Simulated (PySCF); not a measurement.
Species: C7H11O (doublet state).
Numbering: `[CH2:1][C:2](=[O:3])[CH:4]1[CH2:5][CH2:6][CH2:7][CH2:8]1` (hydrogens: H9, H10 on C1; H11 on C4; H12, H13 on C5; H14, H15 on C6; H16, H17 on C7; H18, H19 on C8)

Geometry (GFN2-xTB, Å), atoms numbered from 1 in this order:
```xyz
19
C7H11O angstrom
C      2.7857   -0.1198    0.0379
C      1.6051    0.5571   -0.3524
O      1.5608    1.7699   -0.5409
C      0.3817   -0.3464   -0.5371
C     -0.1040   -0.7845    0.8615
C     -1.2918    0.1294    1.1462
C     -1.9735    0.2309   -0.2142
C     -0.7994    0.3975   -1.1810
H      2.8046   -1.1872    0.1629
H      3.7193    0.4154    0.0603
H      0.6846   -1.2132   -1.1279
H     -0.4311   -1.8251    0.8284
H      0.6789   -0.6987    1.6166
H     -0.9365    1.1140    1.4531
H     -1.9426   -0.2672    1.9246
H     -2.5127   -0.6946   -0.4269
H     -2.6766    1.0601   -0.2723
H     -0.5352    1.4529   -1.2696
H     -1.0270    0.0190   -2.1765
```

The hyperfine couplings belong to this conformer and change with its torsions.

Level of theory: UKS B3LYP, pcH-1 on C H O, non-relativistic, mean-field spin-orbit, GIAO in PySCF. The structure is a single GFN2-xTB conformer in the gas phase; no vibrational or solvent corrections. The geometry wasn't refined by DFT: couplings that depend on bond lengths, twists or pyramidal angles can differ widely from those at the functional's own minimum. The SCF solution wasn't tested for stability.

Mulliken spin populations: C1 +0.902, C2 -0.127, O3 +0.289, C4 +0.002, C5 +0.006, C6 +0.002, C7 +0.001, C8 -0.002, H9 -0.036, H10 -0.038, H11 -0.001, H12 +0.001, H13 0.000, H14 0.000, H15 +0.001, H16 0.000, H17 0.000, H18 -0.001, H19 0.000.

Question: What dipolar couplings does the calculation give for H11, H12, H13, H14, H15, H16, H17, H18, H19?

Answer: 
| atom | position | distance from C1 (Å) | T1 (MHz) | T2 | T3 |
| --- | --- | --- | --- | --- | --- |
| H11 | γ, 3 bonds from C1 | 2.64 | -3.31 | -2.35 | 5.66 |
| H12 | 4 bonds from C1 | 3.73 | -1.54 | -0.93 | 2.47 |
| H13 | 4 bonds from C1 | 2.70 | -4.29 | -1.61 | 5.90 |
| H14 | 5 bonds from C1 | 4.17 | -1.34 | -0.76 | 2.10 |
| H15 | 5 bonds from C1 | 5.09 | -0.73 | -0.49 | 1.23 |
| H16 | 5 bonds from C1 | 5.35 | -0.52 | -0.48 | 1.00 |
| H17 | 5 bonds from C1 | 5.60 | -0.56 | -0.47 | 1.04 |
| H18 | 4 bonds from C1 | 3.90 | -2.15 | -2.01 | 4.16 |
| H19 | 4 bonds from C1 | 4.41 | -0.98 | -0.82 | 1.80 |

Question: Estimate them with point dipoles: put each population ρk at its nucleus, leave out the nucleus itself and the atom bound to it, and sum T = Σ [ρk/(2S)]·C·(3 n nᵀ − 1)/r³ with C = μ0 gₑ μB g_N μN/(4π h) = 79.06 MHz Å³.

Answer: 
| atom | T1 (MHz) | T2 | T3 | T3, computed | difference in T3 (%) |
| --- | --- | --- | --- | --- | --- |
| H11 | -3.35 | -3.12 | 6.47 | 5.66 | +14 |
| H12 | -1.32 | -1.14 | 2.47 | 2.47 | 0 |
| H13 | -3.47 | -3.05 | 6.52 | 5.90 | +11 |
| H14 | -1.31 | -0.87 | 2.18 | 2.10 | +4 |
| H15 | -0.63 | -0.54 | 1.17 | 1.23 | -4 |
| H16 | -0.52 | -0.48 | 1.00 | 1.00 | 0 |
| H17 | -0.56 | -0.45 | 1.01 | 1.04 | -2 |
| H18 | -2.53 | -2.07 | 4.60 | 4.16 | +11 |
| H19 | -0.98 | -0.78 | 1.76 | 1.80 | -2 |

Question: If all the spin sat on C1, T∥ = 2C/r³. What distance does the computed T3 of H18 then imply?

Answer: r = (2 × 79.06/4.16)^(1/3) = 3.36 Å, against 3.90 Å in the structure.

Cost: the PySCF run behind this (19 atoms in its input) needed 2.6 min of wall time on one thread of Arm Neoverse N1, with a peak memory of 1.2 GiB. The host was shared, so the time is rough.
